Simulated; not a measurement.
Hs2+, configuration [Rn] 5f13 6d5 7s2 (not the ground configuration).

All-electron calculation, Dirac Kohn-Sham, PBEsol, spin-unpolarised, spherical densities, finite nucleus; open shells are shared between the two j in proportion to 2j + 1; Fermi nuclear charge, rms radius 5.97 fm (estimated from 0.836 A^(1/3) + 0.57 fm). Program: a radial shooting solver on a logarithmic mesh with Libxc functionals.

Energy parts (Ry):
| part | energy |
|---|---|
| total | -85697.8230 |
| kinetic | 117640.9091 |
| electron-nucleus | -232799.4287 |
| Hartree | 30744.0660 |
| exchange-correlation | -1283.3694 |

Orbitals (lengths in bohr, moments of r in powers of bohr; r(max) is where P^2 peaks):
orbital     occ.  eigenvalue (Ry)   <1/r>       <r^4>    r(max)      <r>  small-component weight
1s1/2          2        -12748.30   169.8   7.880e-08  0.005813  0.01052                1.87e-01
2s1/2          2        -2546.130   44.89   9.701e-06   0.03716  0.04320                4.58e-02
2p1/2          2        -2476.606   45.28   5.160e-06   0.02482  0.03387                4.64e-02
2p3/2          4        -1827.824   27.52  0.00001386   0.03612  0.04655                3.59e-02
3s1/2          2        -676.2399   15.88   0.0003473    0.1064   0.1139                1.61e-02
3p1/2          2        -642.5925   15.89   0.0002826   0.09711   0.1056                1.61e-02
3p3/2          4        -487.0724   11.16   0.0005763    0.1191   0.1282                1.30e-02
3d3/2          4        -434.1877   11.06   0.0003496   0.09031   0.1095                1.29e-02
3d5/2          6        -406.3920   10.30   0.0004209   0.09580   0.1158                1.22e-02
4s1/2          2        -190.1841   6.783    0.006586    0.2356   0.2447                6.19e-03
4p1/2          2        -173.9423   6.698    0.006397    0.2300   0.2405                6.11e-03
4p3/2          4        -130.2909   5.085     0.01186    0.2706   0.2823                4.91e-03
4d3/2          4        -104.8778   4.917     0.01141    0.2567   0.2742                4.69e-03
4d5/2          6        -97.55705   4.647     0.01330    0.2674   0.2856                4.43e-03
4f5/2          6        -64.12342   4.428     0.01128    0.2198   0.2655                4.08e-03
4f7/2          8        -62.00321   4.327     0.01211    0.2243   0.2708                3.98e-03
5s1/2          2        -48.72597   3.122     0.09870    0.4720   0.4879                2.29e-03
5p1/2          2        -41.62934   3.018      0.1094    0.4776   0.4976                2.18e-03
5p3/2          4        -29.47949   2.392      0.2034    0.5554   0.5815                1.70e-03
5d3/2          4        -19.10710   2.185      0.2809    0.5778   0.6206                1.47e-03
5d5/2          6        -17.34571   2.074      0.3316    0.6006   0.6468                1.37e-03
5f5/2    5.57143         -5.33777   1.671      0.8769    0.6612   0.7805                9.36e-04
5f7/2    7.42857         -4.99696   1.628      0.9730    0.6745   0.7995                8.97e-04
6s1/2          2         -9.53890   1.364       1.876    0.9508    1.018                6.41e-04
6p1/2          2         -7.10973   1.251       2.605     1.005    1.096                5.52e-04
6p3/2          4         -4.74721  0.9847       5.696     1.200    1.328                3.79e-04
6d3/2          2         -2.01506  0.7367       19.46     1.468    1.745                2.14e-04
6d5/2          3         -1.82446  0.6903       24.75     1.550    1.851                1.89e-04
7s1/2          2         -1.86086  0.5291       61.41     2.180    2.421                1.15e-04

The highest occupied level is 6d5/2 at -24.823 eV. Summed over all electrons, <r^2> = 64.40 bohr^2, which gives a Langevin (diamagnetic) susceptibility term of -51 x 10^-6 cm^3/mol.

Timing: the calculation behind this took 0.19 s of wall time on one thread of Arm Neoverse V2. The host was shared with other jobs, which can slow a run.
